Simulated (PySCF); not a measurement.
Values are calculated unless marked as measured or tabulated.
**Si2GePH8NCl**

Si2GePH8NCl is a small molecule (built as: Ge site whose three back bonds go to NHSiH3, Cl, PHSiH3), neutral, doublet. The structure, one conformer, was relaxed in the gas phase by PBE0-D3(BJ)/def2-SVP. No frequency run checks that it is a minimum.

SMILES: [SiH3][NH][Ge]([Cl])[PH][SiH3]

```xyz
14

Ge   -0.094   -0.449    0.987
N    -1.790   -0.787    0.369
Si   -2.957    0.389   -0.180
Cl    0.837   -2.441    0.830
P     1.003    0.972   -0.566
Si    3.077    0.075   -0.329
H    -2.081   -1.757    0.476
H    -3.405    0.108   -1.577
H    -2.270    1.714   -0.130
H    -4.171    0.432    0.693
H     1.230    2.016    0.383
H     3.166   -1.121   -1.212
H     4.031    1.121   -0.807
H     3.416   -0.288    1.078
```
Atoms count from 1 in this order.

EPR values by unrestricted B3LYP, IGLO-III on Cl N P Si, def2-TZVP-core on Ge, pcH-1 on H (-core: s and p functions uncontracted, three tight s functions added).

Q: Predict g and the largest hyperfine couplings. Where does the spin sit?

A: g = 2.0012, 2.0051, 2.0109. The spin sits on Ge1 (50 %, bonded to 1 Cl + 1 N + 1 P), P5 (29 %, bonded to 1 Ge + 1 Si + 1 H) by Mulliken populations.
```csv
atom,isotope,isotropic (MHz),"dipolar, principal values (MHz)"
Ge1,73Ge,-292.2,"-39.1, 18.1, 21.1"
P5,31P,-15.1,"-113.5, -104.5, 218.0"
Cl4,35Cl,17.8,"-18.4, -16.0, 34.4"
N2,14N,19.7,"-7.6, -7.5, 15.0"
H7,1H,-9.7,"-9.2, -2.2, 11.5"
H8,1H,15.2,"-1.0, -0.7, 1.7"
```

Q: How do the isotropic couplings move with BHandHLYP?

A: Ge1 -292.2 to -306.8 MHz, P5 -15.1 to -22.5 MHz, Cl4 17.8 to 19.5 MHz, N2 19.7 to 21.8 MHz.

Hyperfine couplings lack scalar relativity, which matters from Cu on.

Of two timed runs behind this (inputs of 14 atoms), the shorter took 3.1 min of wall time and the longer 3.2 min, on one thread of AMD EPYC 9R45. The hosts were shared with other jobs.
